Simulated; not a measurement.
Nudged elastic band run: ClH5OSn

Input file:

```yaml
crystal:
  periodic: [false, false, false]
  atoms:
    - { symbol: Sn, position_ang: [-0.652216, 0.455291, -0.860907] }
    - { symbol: Cl, position_ang: [-0.359552, -1.905767, -0.627256] }
    - { symbol: H, position_ang: [-1.529811, 0.540035, -2.335583] }
    - { symbol: H, position_ang: [-1.595208, 1.006677, 0.441026] }
    - { symbol: H, position_ang: [0.886833, 1.158606, -1.065621] }
    - { symbol: H, position_ang: [0.619084, -1.043083, 1.383644] }
    - { symbol: O, position_ang: [0.841339, -0.129033, 1.615948] }
    - { symbol: H, position_ang: [1.789529, -0.082725, 1.448651] }
basis:
  gaussian: { orbitals: def2-SVP }
hamiltonian:
  xc: pbe0
  dispersion: d4
neb:
  order_check: false
  images: 2
  f_tol: 0.03
  max_iterations: 60
  climbing: false
  final_atoms:
    - { symbol: Sn, position_ang: [-0.47278859, 0.88526718, -0.42774697] }
    - { symbol: Cl, position_ang: [0.87735073, -2.54617814, -0.53293747] }
    - { symbol: H, position_ang: [-1.74958119, -0.00307511, -1.10900699] }
    - { symbol: H, position_ang: [-0.98111953, 2.35405233, 0.29274296] }
    - { symbol: H, position_ang: [0.88035706, 1.11242395, -1.44326178] }
    - { symbol: H, position_ang: [0.57376696, -1.63057149, 0.3992654] }
    - { symbol: O, position_ang: [0.09764453, -0.28267793, 1.12823919] }
    - { symbol: H, position_ang: [0.77436803, 0.11076022, 1.69260766] }
  initial_path:
    images:
      - { positions_ang: [[-0.652216, 0.455291, -0.860907], [-0.359552, -1.905767, -0.627256], [-1.529811, 0.540035, -2.335583], [-1.595208, 1.006677, 0.441026], [0.886833, 1.158606, -1.065621], [0.619084, -1.043083, 1.383644], [0.841339, -0.129033, 1.615948], [1.789529, -0.082725, 1.448651]] }
      - { positions_ang: [[-0.55446033, 0.55817619, -0.71034115], [-0.10898322, -2.07290056, -0.58346304], [-1.55576656, 0.32122752, -2.06602921], [-1.45860651, 1.3274588, 0.48471504], [0.91494515, 1.24732247, -1.17299171], [0.52073698, -1.21189883, 1.05935253], [0.65243485, -0.12959722, 1.46129161], [1.58969762, -0.03978738, 1.52736795]] }
      - { positions_ang: [[-0.49465119, 0.70150159, -0.56595448], [0.30331769, -2.28637094, -0.55202353], [-1.62902329, 0.14019082, -1.65717054], [-1.25391035, 1.77658391, 0.43528736], [0.9127865, 1.23192845, -1.29887197], [0.5056313, -1.40772832, 0.73122633], [0.4045367, -0.1808122, 1.29872201], [1.25131063, 0.02470769, 1.60868683]] }
      - { positions_ang: [[-0.47278859, 0.88526718, -0.42774697], [0.87735073, -2.54617814, -0.53293747], [-1.74958119, -0.00307511, -1.10900699], [-0.98111953, 2.35405233, 0.29274296], [0.88035706, 1.11242395, -1.44326178], [0.57376696, -1.63057149, 0.3992654], [0.09764453, -0.28267793, 1.12823919], [0.77436803, 0.11076022, 1.69260766]] }
```

Launched with:

```bash
$ dft run input.yaml --threads 2 --pin off --max-ram 3072MiB --backend cpu --events-out ev --progress --plain --runs-dir out
```

Output, in part (warnings, iteration lines, the closing report on the highest movable image, with atoms numbered from 0):

```
NEB end point (image 0): max|allowed force component| = 1.759e-2 eV/Å (the criterion of neb.relax_end_points is 1.000e-2)
NEB end point (image 3): max|allowed force component| = 2.201e-2 eV/Å (the criterion of neb.relax_end_points is 1.000e-2)
NEB iter   1: max|band force component| = 4.038e0 eV/Å  barrier→ = 1.4375 eV  barrier← = 0.6944 eV  Δτ_max = 0.2000 Å  (94 SCF iters)
NEB iter   2: max|band force component| = 2.000e0 eV/Å  barrier→ = 0.9975 eV  barrier← = 0.2544 eV  Δτ_max = 0.1760 Å  (57 SCF iters)
NEB iter   3: max|band force component| = 6.394e-1 eV/Å  barrier→ = 0.9471 eV  barrier← = 0.2040 eV  Δτ_max = 0.1470 Å  (51 SCF iters)
NEB iter   4: max|band force component| = 6.311e-1 eV/Å  barrier→ = 0.9396 eV  barrier← = 0.1965 eV  Δτ_max = 0.0999 Å  (48 SCF iters)
NEB iter   5: max|band force component| = 3.485e-1 eV/Å  barrier→ = 0.9340 eV  barrier← = 0.1908 eV  Δτ_max = 0.0279 Å  (49 SCF iters)
NEB iter   6: max|band force component| = 1.720e-1 eV/Å  barrier→ = 0.9300 eV  barrier← = 0.1869 eV  Δτ_max = 0.1296 Å  (50 SCF iters)
NEB iter   7: max|band force component| = 8.551e-1 eV/Å  barrier→ = 0.9329 eV  barrier← = 0.1898 eV  Δτ_max = 0.0634 Å  (53 SCF iters)
NEB iter   8: max|band force component| = 4.087e-1 eV/Å  barrier→ = 0.8719 eV  barrier← = 0.1288 eV  Δτ_max = 0.0641 Å  (50 SCF iters)
NEB iter   9: max|band force component| = 3.043e-1 eV/Å  barrier→ = 0.8307 eV  barrier← = 0.0876 eV  Δτ_max = 0.0638 Å  (50 SCF iters)
NEB iter  10: max|band force component| = 2.382e-1 eV/Å  barrier→ = 0.7794 eV  barrier← = 0.0362 eV  Δτ_max = 0.1274 Å  (51 SCF iters)
NEB iter  11: max|band force component| = 2.114e-1 eV/Å  barrier→ = 0.7431 eV  barrier← = 0.0000 eV  Δτ_max = 0.1281 Å  (50 SCF iters)
NEB iter  12: max|band force component| = 4.280e-1 eV/Å  barrier→ = 0.7431 eV  barrier← = 0.0000 eV  Δτ_max = 0.0640 Å  (52 SCF iters)
NEB iter  13: max|band force component| = 2.141e-1 eV/Å  barrier→ = 0.7431 eV  barrier← = 0.0000 eV  Δτ_max = 0.0640 Å  (51 SCF iters)
NEB iter  14: max|band force component| = 1.234e-1 eV/Å  barrier→ = 0.7431 eV  barrier← = 0.0000 eV  Δτ_max = 0.0447 Å  (51 SCF iters)
NEB iter  15: max|band force component| = 1.201e-1 eV/Å  barrier→ = 0.7431 eV  barrier← = 0.0000 eV  Δτ_max = 0.0638 Å  (53 SCF iters)
NEB iter  16: max|band force component| = 1.398e-1 eV/Å  barrier→ = 0.7431 eV  barrier← = 0.0000 eV  Δτ_max = 0.0320 Å  (51 SCF iters)
NEB iter  17: max|band force component| = 1.322e-1 eV/Å  barrier→ = 0.7431 eV  barrier← = 0.0000 eV  Δτ_max = 0.0320 Å  (53 SCF iters)
NEB iter  18: max|band force component| = 1.717e-1 eV/Å  barrier→ = 0.7431 eV  barrier← = 0.0000 eV  Δτ_max = 0.0161 Å  (52 SCF iters)
NEB iter  19: max|band force component| = 1.632e-1 eV/Å  barrier→ = 0.7431 eV  barrier← = 0.0000 eV  Δτ_max = 0.0161 Å  (52 SCF iters)
NEB iter  20: max|band force component| = 1.498e-1 eV/Å  barrier→ = 0.7431 eV  barrier← = 0.0000 eV  Δτ_max = 0.0161 Å  (52 SCF iters)
NEB iter  21: max|band force component| = 1.217e-1 eV/Å  barrier→ = 0.7431 eV  barrier← = 0.0000 eV  Δτ_max = 0.0161 Å  (52 SCF iters)
NEB iter  22: max|band force component| = 7.962e-2 eV/Å  barrier→ = 0.7431 eV  barrier← = 0.0000 eV  Δτ_max = 0.0161 Å  (52 SCF iters)
NEB iter  23: max|band force component| = 4.265e-2 eV/Å  barrier→ = 0.7431 eV  barrier← = 0.0000 eV  Δτ_max = 0.0160 Å  (53 SCF iters)
NEB iter  24: max|band force component| = 4.660e-2 eV/Å  barrier→ = 0.7431 eV  barrier← = 0.0000 eV  Δτ_max = 0.0080 Å  (51 SCF iters)
NEB iter  25: max|band force component| = 4.587e-2 eV/Å  barrier→ = 0.7431 eV  barrier← = 0.0000 eV  Δτ_max = 0.0080 Å  (44 SCF iters)
NEB iter  26: max|band force component| = 4.412e-2 eV/Å  barrier→ = 0.7431 eV  barrier← = 0.0000 eV  Δτ_max = 0.0080 Å  (44 SCF iters)
NEB iter  27: max|band force component| = 4.604e-2 eV/Å  barrier→ = 0.7431 eV  barrier← = 0.0000 eV  Δτ_max = 0.0080 Å  (44 SCF iters)
NEB iter  28: max|band force component| = 4.939e-2 eV/Å  barrier→ = 0.7431 eV  barrier← = 0.0000 eV  Δτ_max = 0.0080 Å  (44 SCF iters)
NEB iter  29: max|band force component| = 4.517e-2 eV/Å  barrier→ = 0.7431 eV  barrier← = 0.0000 eV  Δτ_max = 0.0080 Å  (43 SCF iters)
NEB iter  30: max|band force component| = 4.128e-2 eV/Å  barrier→ = 0.7431 eV  barrier← = 0.0000 eV  Δτ_max = 0.0080 Å  (44 SCF iters)
NEB iter  31: max|band force component| = 3.916e-2 eV/Å  barrier→ = 0.7431 eV  barrier← = 0.0000 eV  Δτ_max = 0.0160 Å  (42 SCF iters)
NEB iter  32: max|band force component| = 3.763e-2 eV/Å  barrier→ = 0.7431 eV  barrier← = 0.0000 eV  Δτ_max = 0.0322 Å  (48 SCF iters)
NEB iter  33: max|band force component| = 5.698e-2 eV/Å  barrier→ = 0.7431 eV  barrier← = 0.0000 eV  Δτ_max = 0.0160 Å  (47 SCF iters)
NEB iter  34: max|band force component| = 6.254e-2 eV/Å  barrier→ = 0.7431 eV  barrier← = 0.0000 eV  Δτ_max = 0.0160 Å  (48 SCF iters)
NEB iter  35: max|band force component| = 6.296e-2 eV/Å  barrier→ = 0.7431 eV  barrier← = 0.0000 eV  Δτ_max = 0.0160 Å  (42 SCF iters)
NEB iter  36: max|band force component| = 6.221e-2 eV/Å  barrier→ = 0.7431 eV  barrier← = 0.0000 eV  Δτ_max = 0.0160 Å  (42 SCF iters)
NEB iter  37: max|band force component| = 5.838e-2 eV/Å  barrier→ = 0.7431 eV  barrier← = 0.0000 eV  Δτ_max = 0.0160 Å  (42 SCF iters)
NEB iter  38: max|band force component| = 5.355e-2 eV/Å  barrier→ = 0.7431 eV  barrier← = 0.0000 eV  Δτ_max = 0.0160 Å  (42 SCF iters)
NEB iter  39: max|band force component| = 3.898e-2 eV/Å  barrier→ = 0.7431 eV  barrier← = 0.0000 eV  Δτ_max = 0.0319 Å  (43 SCF iters)
NEB iter  40: max|band force component| = 2.254e-2 eV/Å  barrier→ = 0.7431 eV  barrier← = 0.0000 eV  Δτ_max = 0.0000 Å  (96 SCF iters)
Total energy: -20470.66221036 eV, -752.2829607174 hartree
Atom 0 at    -0.472789     0.885267    -0.427747 Å, force    -0.010055     0.008886    -0.016926 eV/Å
Atom 1 at     0.877351    -2.546178    -0.532937 Å, force     0.001140     0.003272    -0.000247 eV/Å
Atom 2 at    -1.749581    -0.003075    -1.109007 Å, force     0.004721     0.001960     0.002158 eV/Å
Atom 3 at    -0.981120     2.354052     0.292743 Å, force     0.002331    -0.001296     0.002368 eV/Å
Atom 4 at     0.880357     1.112424    -1.443262 Å, force    -0.002232    -0.005423     0.004778 eV/Å
Atom 5 at     0.573767    -1.630571     0.399265 Å, force    -0.006240    -0.001368    -0.001217 eV/Å
Atom 6 at     0.097645    -0.282678     1.128239 Å, force     0.022013    -0.011174     0.010777 eV/Å
Atom 7 at     0.774368     0.110760     1.692608 Å, force    -0.011678     0.005143    -0.001692 eV/Å
Dipole moment:    -0.076748     0.848934     0.123082 e Å
```

The run converged. The highest image is an end point: on this band no image between the ends rises above it. So few images can step over the top or miss a turn of the path. The orbitals stay closed-shell, which can raise the energy where a bond breaks towards radicals; this wasn't checked here.

Final band (atoms are numbered from 1 in the order of the input):

| image | path coordinate (Å) | energy (kJ/mol) | Sn1–Cl2 (Å) | H6–O7 (Å) | Sn1–O7 (Å) |
| --- | --- | --- | --- | --- | --- |
| 0 | 0.00 | 0.0 | 2.39 | 0.97 | 2.95 |
| 1 | 1.84 | 13.9 | 2.39 | 0.97 | 3.48 |
| 2 | 3.68 | 34.2 | 2.48 | 0.98 | 2.57 |
| 3 | 5.52 | 71.7 | 3.69 | 1.60 | 2.03 |

Run time: 2.5 min on 2 threads of Arm Neoverse V1 (shared host), peak memory 0.18 GiB.
